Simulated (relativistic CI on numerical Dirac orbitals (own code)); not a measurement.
# Level scheme of Pa LXXI

Method of calculation: Dirac-Coulomb-Breit CI, KLI orbitals optimised for each configuration, QED by a radiative potential, unscaled Slater integrals (own radial code, finite nucleus).

Configuration list (outside the closed core [Ne]): 3s2.3p6.3d3, 3s2.3p5.3d4, 3s.3p6.3d4, 3s2.3p6.3d2.4s, 3s2.3p6.3d2.4p, 3s2.3p6.3d2.4d, 3s2.3p5.3d3.4s, 3s2.3p6.3d2.4f, 3s2.3p5.3d3.4p, 3s.3p6.3d3.4s, 3s2.3p6.3d.4s.4p, 3s2.3p6.3d2.5s, 3p6.3d4.4p, 3s.3p6.3d3.4p, 3s2.3p6.3d2.5p, 3s2.3p6.3d.4p.4d, 3s2.3p6.3d2.5d, 3s2.3p6.3d2.5f, 3s2.3p6.3d2.5g, 3s2.3p6.3d2.6s, 3s.3p6.3d2.4s.4p, 3p6.3d5, 3p5.3d6, 3p5.3d5.4s, 3s2.3p6.3d.4s2, 3s2.3p6.4s2.4p, 3s2.3p6.4s2.4d, 3p6.3d4.4s, 3p5.3d4.4s2, 3s2.3p6.3d.4s.4d, 3s2.3p6.4s.4p.4d, 3s2.3p6.4s.4d2, 3s2.3p5.3d.4s2.4d, 3s2.3p6.3d.4p2, 3s2.3p6.4s.4p2, 3s2.3p6.4p3, 3s2.3p6.4p2.4d, 3s2.3p5.3d.4s.4p2, 3s2.3p6.3d.4d2, 3s2.3p6.4p.4d2, 3s2.3p6.4d3, 3s2.3p5.3d.4s.4d2, 3s.3p6.3d2.4s2, 3s.3p6.3d.4s2.4p, 3s.3p6.3d.4s2.4d. Double excitations out of closed p, d and f shells are left out; levels of such configurations are missing from the list, as are those of other unlisted configurations, and high levels can miss mixing partners. These lack a partner that the ground configuration has and come out too high: 3s2.3p5.3d3.4p.

The lowest level is 3s2.3p6.3d3 2D_3/2, with 43 % of that term; Hund's rules for 3s2.3p6.3d3 give 4F with J = 3/2, of which the calculation keeps J, while another term leads.

| No. | Configuration | Term | J | E (eV) | % | Lifetime (s) |
| --- | --- | --- | --- | --- | --- | --- |
| 1 | 3s2.3p6.3d3 | 2D | 3/2 | 0.000 | 43 |  |
| 2 | 3s2.3p6.3d3 | 4F | 5/2 | 183.747 | 78 | 1.45e-08 |
| 3 | 3s2.3p6.3d3 | 4P | 3/2 | 191.765 | 38 | 1.85e-08 |
| 4 | 3s2.3p6.3d3 | 2H | 9/2 | 195.254 | 50 |  |
| 5 | 3s2.3p6.3d3 | 2G | 7/2 | 196.914 | 51 | 2.96e-05 |
| 6 | 3s2.3p6.3d3 | 4P | 1/2 | 199.041 | 55 | 5.05e-08 |
| 7 | 3s2.3p6.3d3 | 2D | 5/2 | 232.451 | 52 | 2.34e-07 |
| 8 | 3s2.3p6.3d3 | 4F | 7/2 | 378.424 | 72 | 8.72e-09 |
| 9 | 3p5.3d4(1S) | 2P° | 3/2 | 380.106 | 20 | 3.95e-11 |
| 10 | 3s2.3p6.3d3 | 4F | 9/2 | 384.499 | 47 | 1.46e-08 |
| 11 | 3s2.3p6.3d3 | 4P | 3/2 | 392.739 | 40 | 7.98e-09 |
| 12 | 3s2.3p6.3d3 | 2H | 11/2 | 396.014 | 100 | 3.94e-08 |
| 13 | 3s2.3p6.3d3 | 2P | 1/2 | 396.647 | 55 | 1.18e-08 |
| 14 | 3s2.3p6.3d3 | 4P | 5/2 | 397.207 | 45 | 1.40e-08 |
| 15 | 3s2.3p6.3d3 | 2F | 7/2 | 409.445 | 74 | 3.07e-08 |
| 16 | 3s2.3p6.3d3 | 2F | 5/2 | 411.049 | 48 | 2.27e-08 |
| 17 | 3s2.3p6.3d3 | 2D | 3/2 | 439.761 | 85 | 1.86e-08 |
| 18 | 3p5.3d4(3P) | 4D° | 5/2 | 555.301 | 30 | 3.51e-11 |
| 19 | 3p5.3d4(5D) | 4P° | 1/2 | 565.608 | 27 | 1.72e-11 |
| 20 | 3p5.3d4(3P) | 2D° | 3/2 | 566.735 | 25 | 5.19e-11 |
| 21 | 3p5.3d4(3F) | 4F° | 9/2 | 568.357 | 27 | 4.47e-11 |
| 22 | 3p5.3d4(1D) | 2F° | 7/2 | 569.199 | 26 | 3.60e-11 |
| 23 | 3p5.3d4(1G) | 2H° | 11/2 | 572.341 | 30 | 7.28e-11 |
| 24 | 3s2.3p5.3d4 | 2F° | 7/2 | 577.461 | 20 | 2.88e-11 |
| 25 | 3s2.3p6.3d3 | 2G | 9/2 | 580.208 | 47 | 7.80e-09 |
| 26 | 3p5.3d4(3F) | 2F° | 5/2 | 585.135 | 23 | 2.35e-11 |
| 27 | 3p5.3d4(3F) | 4D° | 3/2 | 591.336 | 21 | 2.46e-11 |
| 28 | 3p5.3d4(3F) | 4D° | 5/2 | 594.993 | 24 | 5.06e-11 |
| 29 | 3p5.3d4(3F) | 2G° | 9/2 | 595.387 | 32 | 8.45e-11 |
| 30 | 3s2.3p6.3d3 | 2P | 3/2 | 599.527 | 46 | 7.56e-09 |
| 31 | 3p5.3d4(3D) | 2F° | 7/2 | 601.004 | 25 | 5.21e-11 |
| 32 | 3s2.3p6.3d3 | 2D | 5/2 | 612.976 | 57 | 6.88e-09 |
| 33 | 3p5.3d4(5D) | 4D° | 1/2 | 623.629 | 41 | 3.49e-13 |
| 34 | 3p5.3d4(1G) | 2F° | 5/2 | 629.635 | 40 | 2.99e-13 |
| 35 | 3p5.3d4(1F) | 2D° | 3/2 | 638.920 | 40 | 2.62e-13 |
| 36 | 3p5.3d4(5D) | 6D° | 7/2 | 744.019 | 30 | 1.81e-11 |
| 37 | 3p5.3d4(5D) | 6D° | 9/2 | 744.870 | 27 | 4.65e-11 |
| 38 | 3p5.3d4(3F) | 4G° | 11/2 | 752.089 | 32 | 4.58e-11 |
| 39 | 3p5.3d4(5D) | 4P° | 1/2 | 752.347 | 31 | 4.18e-11 |
| 40 | 3p5.3d4(5D) | 4F° | 3/2 | 752.944 | 23 | 1.23e-11 |
| 41 | 3p5.3d4(5D) | 6P° | 5/2 | 756.391 | 24 | 3.44e-11 |
| 42 | 3p5.3d4(3H) | 4I° | 13/2 | 757.099 | 46 | 4.93e-11 |
| 43 | 3p5.3d4(1I) | 2K° | 15/2 | 759.980 | 56 | 1.66e-04 |
| 44 | 3s2.3p5.3d4 | 4F° | 7/2 | 761.170 | 22 | 1.11e-11 |
| 45 | 3p5.3d4(3G) | 4G° | 11/2 | 761.358 | 31 | 8.34e-11 |

Energies count from the lowest computed level; ° marks odd parity; lifetimes are radiative, by E1, M1, E2, M2, E3 decay to levels of this space only; some are left blank where a channel outside the calculation adds to the decay or the decay crosses a small, uncertain gap. Percentages are summed over parent terms; the parents shown are those of the largest component, closed shells are left out there.

The mean weight of the leading LS term, summed over parents, in these 45 levels is 41 %, and that of the leading jj configuration (from the same eigenvectors) 99 %, so jj coupling describes them better and the LS labels are nominal.

At this charge energies of transitions that change n are usually good to better than 1 %, and those within a shell (Δn = 0) to a few per cent.

LS names give the leading component of a level, which can be under half, so a name can repeat, a term be missing and a line seem to break the LS rules.

Run time: the run behind this took 8 s (wall time) on one thread of Arm Neoverse N1. The host was shared with other jobs, which can slow a run.
